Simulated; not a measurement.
F2H6Si3, SMILES `F[Si](F)([SiH3])[SiH3]`. The species carries charge 0 and has multiplicity 1.

Z-matrix (Å, degrees):
```
Si
F 1 1.601
Si 1 2.350 2 108.4
F 1 1.601 2 106.1 3 116.2
Si 1 2.350 2 108.4 3 -127.5
H 3 1.487 1 109.0 2 178.1
H 3 1.486 1 110.6 2 57.4
H 3 1.487 1 109.0 2 -63.2
H 5 1.487 1 109.0 2 -177.9
H 5 1.487 1 109.0 2 63.4
H 5 1.486 1 110.6 2 -57.2
```

Task: What are the harmonic wavenumbers in cm⁻¹ at PBE0-D4/def2-TZVP (finite differences of forces, unscaled)? (An estimate is asked.)

Result: Computed: 73, 86, 88, 140, 147, 218, 274, 380, 411, 480, 524, 532, 564, 829, 852, 897, 906, 928, 933, 937, 939, 2217, 2221, 2230, 2233, 2236, 2236.

Task: Is this a minimum?

Result: Yes, all 27 modes are real.

Task: Give the ideal-gas thermochemistry at 298.15 K and 1 bar (rigid rotor, harmonic oscillator; point group C2v, symmetry number 2).

Result: Zero-point energy 146.6 kJ/mol; H(298) − E = 173.6 kJ/mol; entropy 392.0 J/(mol·K), of which translation 169.4, rotation 113.5, vibration 109.1; G(298) − E = 56.7 kJ/mol. Modes under 100 cm⁻¹ are hindered rotations or soft bends, so the harmonic entropy is rough.

Task: And at 400, 500, 600, 800 and 1000 K?

Result: 
| T (K) | H − E (kJ/mol) | S (J/mol/K) | G − E (kJ/mol) |
| --- | --- | --- | --- |
| 400 | 188.8 | 435.7 | 14.5 |
| 500 | 205.5 | 473.1 | -31.0 |
| 600 | 223.7 | 506.2 | -80.0 |
| 800 | 263.3 | 563.0 | -187.1 |
| 1000 | 306.0 | 610.6 | -304.6 |

Task: Rotational constants (cm⁻¹)?

Result: 0.08732, 0.0511, 0.04359.

Wall-clock times of runs on this molecule (11 atoms): PBE0-D4/def2-TZVP relaxation, 20 s; PBE0-D4/def2-TZVP vibrational analysis, 2.2 min. They ran on 4 threads of AMD EPYC 7B13. The hosts were shared with other jobs. The program was a development build.
